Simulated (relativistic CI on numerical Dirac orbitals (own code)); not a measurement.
Calculated levels, Md LV

Calculated at this level of theory: Dirac-Coulomb-Breit CI, orbitals from a KLI potential per configuration, model QED (radiative potential, 1s self-energy scaled to tabulated hydrogen-like ionisation energies), unscaled Slater integrals (own radial code, finite nucleus).

Configuration list (outside the closed core [Ar] 3d10): 4s²4p⁶4d¹⁰4f, 4s²4p⁶4d⁹4f², 4s²4p⁵4d¹⁰4f², 4s²4p⁶4d¹⁰5s, 4s²4p⁴4d¹⁰4f³, 4s²4p⁶4d¹⁰5p, 4s4p⁶4d¹⁰4f², 4s²4p⁶4d⁹4f5s, 4s²4p⁶4d⁸4f²5s, 4s²4p⁶4d¹⁰5d, 4s²4p⁶4d⁹5s², 4s²4p⁶4d⁹4f5p, 4s²4p⁶4d¹⁰5f, 4p⁶4d¹⁰4f³, 4s²4p⁶4d⁹5s5p, 4s²4p⁶4d¹⁰5g. Levels of other configurations are missing.

The lowest level is 4s²4p⁶4d¹⁰4f ²F°5/2, with 100 % of that term; Hund's rules for 4s²4p⁶4d¹⁰4f give ²F° with J = 5/2, in agreement.

| No. | Configuration | Term | J | E (eV) | % | Next component (%) | jj configuration (%) |
| --- | --- | --- | --- | --- | --- | --- | --- |
| 1 | 4s²4p⁶4d¹⁰4f | ²F° | 5/2 | 0.000 | 100 |  | 4f5/2 (100) |
| 2 | 4s²4p⁶4d¹⁰4f | ²F° | 7/2 | 26.338 | 100 |  | 4f7/2 (100) |
| 3 | 4d⁹4f²(3H) | ⁴F | 5/2 | 329.260 | 37 | 31 ⁴G | 4d5/2^5 4f5/2^2 (98) |
| 4 | 4d⁹4f²(3H) | ⁴F | 3/2 | 329.391 | 85 | 11 ²D | 4d5/2^5 4f5/2^2 (94) |
| 5 | 4d⁹4f²(3H) | ⁴G | 7/2 | 333.237 | 35 | 23 ²F | 4d5/2^5 4f5/2^2 (96) |
| 6 | 4d⁹4f²(3H) | ²K | 13/2 | 335.419 | 45 | 31 ⁴K | 4d5/2^5 4f5/2^2 (99) |
| 7 | 4d⁹4f²(3H) | ⁴H | 9/2 | 337.679 | 32 | 24 ²G | 4d5/2^5 4f5/2^2 (98) |
| 8 | 4d⁹4f²(1D) | ²D | 5/2 | 339.120 | 24 | 24 ⁴F | 4d5/2^5 4f5/2^2 (95) |
| 9 | 4d⁹4f²(3H) | ⁴I | 11/2 | 339.750 | 31 | 28 ²I | 4d5/2^5 4f5/2^2 (99) |
| 10 | 4d⁹4f²(3F) | ⁴D | 3/2 | 343.274 | 35 | 18 ⁴F | 4d5/2^5 4f5/2^2 (94) |
| 11 | 4d⁹4f²(3F) | ⁴G | 7/2 | 343.689 | 32 | 23 ²F | 4d5/2^5 4f5/2^2 (96) |
| 12 | 4d⁹4f²(3F) | ⁴P | 1/2 | 346.190 | 55 | 22 ⁴D | 4d5/2^5 4f5/2^2 (93) |
| 13 | 4d⁹4f²(3F) | ²H | 9/2 | 347.403 | 30 | 25 ⁴H | 4d5/2^5 4f5/2^2 (97) |
| 14 | 4d⁹4f²(3H) | ⁴F | 7/2 | 354.114 | 41 | 25 ⁴D | 4d5/2^5 4f5/2 4f7/2 (98) |
| 15 | 4d⁹4f²(3F) | ⁴F | 9/2 | 357.815 | 43 | 37 ⁴G | 4d5/2^5 4f5/2 4f7/2 (94) |
| 16 | 4d⁹4f²(3H) | ⁴K | 15/2 | 358.012 | 70 | 25 ²K | 4d5/2^5 4f5/2 4f7/2 (100) |
| 17 | 4d⁹4f²(3H) | ⁴F | 5/2 | 358.514 | 46 | 37 ²F | 4d5/2^5 4f5/2 4f7/2 (90) |
| 18 | 4d⁹4f²(1S) | ²D | 5/2 | 359.585 | 28 | 25 ⁴D | 4d5/2^5 4f5/2^2 (82) |
| 19 | 4d⁹4f²(3F) | ⁴H | 11/2 | 360.603 | 51 | 31 ⁴G | 4d5/2^5 4f5/2 4f7/2 (98) |
| 20 | 4d⁹4f²(1I) | ²G | 7/2 | 361.100 | 38 | 33 ⁴D | 4d5/2^5 4f5/2 4f7/2 (97) |
| 21 | 4d⁹4f²(3F) | ⁴H | 13/2 | 362.120 | 38 | 33 ²I | 4d5/2^5 4f5/2 4f7/2 (99) |
| 22 | 4d⁹4f²(3H) | ²H | 9/2 | 364.157 | 45 | 30 ²G | 4d5/2^5 4f5/2 4f7/2 (98) |
| 23 | 4d⁹4f²(1I) | ²L | 17/2 | 364.541 | 68 | 32 ⁴K | 4d5/2^5 4f5/2 4f7/2 (95) |
| 24 | 4d⁹4f²(3F) | ⁴D | 5/2 | 364.635 | 34 | 30 ²F | 4d5/2^5 4f5/2 4f7/2 (94) |
| 25 | 4d⁹4f²(3H) | ⁴I | 13/2 | 365.342 | 41 | 26 ²K | 4d5/2^5 4f5/2 4f7/2 (100) |
| 26 | 4d⁹4f²(1G) | ²H | 11/2 | 365.952 | 34 | 26 ²I | 4d5/2^5 4f5/2 4f7/2 (99) |
| 27 | 4d⁹4f²(3H) | ⁴G | 9/2 | 366.000 | 52 | 21 ²H | 4d5/2^5 4f5/2 4f7/2 (97) |
| 28 | 4d⁹4f²(1G) | ²D | 3/2 | 366.013 | 59 | 16 ²P | 4d5/2^5 4f5/2 4f7/2 (96) |
| 29 | 4d⁹4f²(3F) | ²G | 7/2 | 366.372 | 28 | 26 ²F | 4d5/2^5 4f5/2 4f7/2 (95) |
| 30 | 4d⁹4f²(3F) | ⁴D | 1/2 | 367.505 | 45 | 41 ²P | 4d5/2^5 4f5/2 4f7/2 (98) |
| 31 | 4d⁹4f²(3F) | ⁴P | 3/2 | 370.880 | 42 | 32 ²D | 4d5/2^5 4f5/2 4f7/2 (96) |
| 32 | 4d⁹4f²(3F) | ⁴H | 11/2 | 371.316 | 57 | 18 ²H | 4d5/2^5 4f5/2 4f7/2 (98) |
| 33 | 4d⁹4f²(3P) | ⁴D | 7/2 | 373.434 | 33 | 29 ²G | 4d5/2^5 4f5/2 4f7/2 (99) |
| 34 | 4d⁹4f²(1I) | ²H | 9/2 | 373.560 | 42 | 36 ²G | 4d5/2^5 4f5/2 4f7/2 (97) |
| 35 | 4d⁹4f²(1I) | ²K | 15/2 | 376.863 | 53 | 36 ⁴I | 4d5/2^5 4f5/2 4f7/2 (88) |
| 36 | 4d⁹4f²(1D) | ²D | 5/2 | 376.907 | 35 | 20 ²F | 4d5/2^5 4f5/2 4f7/2 (88) |
| 37 | 4d⁹4f²(3P) | ⁴F | 9/2 | 378.321 | 41 | 31 ²G | 4d5/2^5 4f5/2 4f7/2 (98) |
| 38 | 4d⁹4f²(1I) | ²I | 13/2 | 378.680 | 55 | 27 ⁴H | 4d5/2^5 4f5/2 4f7/2 (88) |
| 39 | 4d⁹4f²(1I) | ²H | 11/2 | 379.661 | 51 | 30 ²I | 4d5/2^5 4f5/2 4f7/2 (90) |
| 40 | 4d⁹4f²(3P) | ⁴F | 7/2 | 380.694 | 51 | 31 ²F | 4d5/2^5 4f5/2 4f7/2 (95) |
| 41 | 4d⁹4f²(3P) | ²P | 1/2 | 381.694 | 44 | 28 ⁴P | 4d5/2^5 4f5/2 4f7/2 (89) |
| 42 | 4d⁹4f²(3P) | ²P | 3/2 | 382.037 | 32 | 24 ⁴D | 4d5/2^5 4f5/2 4f7/2 (97) |
| 43 | 4d⁹4f²(3P) | ²F | 5/2 | 383.301 | 40 | 36 ⁴P | 4d5/2^5 4f5/2 4f7/2 (98) |
| 44 | 4d⁹4f²(3H) | ⁴G | 5/2 | 383.466 | 39 | 25 ²D | 4d5/2^5 4f5/2 4f7/2 (74) |
| 45 | 4d⁹4f²(3H) | ⁴K | 17/2 | 384.456 | 68 | 32 ²L | 4d5/2^5 4f7/2^2 (95) |

Energies count from the lowest computed level; ° marks odd parity. Percentages are summed over parent terms; the parents shown are those of the largest component, closed shells are left out there. Filled j subshells are mostly left out of the jj labels.

The mean weight of the leading LS term, summed over parents, in these 45 levels is 46 %, and that of the leading jj configuration (from the same eigenvectors) 95 %, so jj coupling describes them better and the LS labels are nominal.

At this charge energies of transitions that change n are usually good to better than 1 %, and those within a shell (Δn = 0) to a few per cent.

LS names give the leading component of a level, which can be under half, so a name can repeat, a term be missing and a line seem to break the LS rules.

The calculation behind this took 1.5 s (wall time) on one thread (processor not recorded).
